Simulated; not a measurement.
Results of a calculation; reference values are marked as such.
Species: Rn0.5+. Configuration: [Xe] 4f14 5d10 6p6 6s(up 0.75, down 0.75) (fractional occupations, a model configuration). Level of theory: scalar-relativistic Kohn-Sham, PBE, spin-polarised, spherical densities, finite nucleus; Fermi nuclear charge, rms radius 5.6915 fm (a radial shooting solver on a logarithmic mesh with Libxc functionals).

X-ray form factor f0, the Fourier transform of the density (f0(0) = 85.5):

sin(theta)/lambda (1/angstrom),f0 (electrons)
0.05,84.242
0.1,80.952
0.15,76.662
0.2,72.242
0.25,68.106
0.3,64.332
0.4,57.630
0.5,51.750
0.6,46.621
0.8,38.471
1,32.331
1.25,26.279
1.5,21.629
2,16.056

Timing: the run behind this needed 0.38 s of wall time on one thread (processor not recorded).
